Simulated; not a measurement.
Results of a calculation; reference values are marked as such.
Q: The mean radii <r> (bohr) of the occupied orbitals of an atom or ion are listed with their occupations. Code: a radial shooting solver on a logarithmic mesh with Libxc functionals. Model: scalar-relativistic Kohn-Sham, PBE, spin-unpolarised, spherical densities, finite nucleus; Fermi nuclear charge, rms radius of each element as measured or else 0.836 A^(1/3) + 0.57 fm.

| orbital | occ. | <r> |
|---|---|---|
| 1s | 2 | 0.01051 |
| 2s | 2 | 0.04408 |
| 2p | 6 | 0.04359 |
| 3s | 2 | 0.1147 |
| 3p | 6 | 0.1231 |
| 3d | 10 | 0.1133 |
| 4s | 2 | 0.2449 |
| 4p | 6 | 0.2720 |
| 4d | 10 | 0.2808 |
| 4f | 14 | 0.2679 |
| 5s | 2 | 0.4875 |
| 5p | 6 | 0.5601 |
| 5d | 10 | 0.6368 |
| 6s | 2 | 1.024 |
| 6p | 6 | 1.289 |
| 5f | 14 | 0.8007 |
| 7s | 2 | 2.603 |
| 6d | 5 | 1.955 |

Name the element and its charge.

A: Z = 108, hassium, charge +1: Hs+ in [Rn] 5f14 6d5 7s2. The 1s radius gives Z: for a bare nucleus <r> = (2 gamma + 1)/(2Z) with gamma = sqrt(1 - (Z/c)^2), 0.01033 bohr for Z = 108, and screening makes it slightly larger (0.01051 here). The occupations add up to 107, and the charge is Z minus that.

The calculation behind this took 0.29 s of wall time on one thread (processor not recorded).
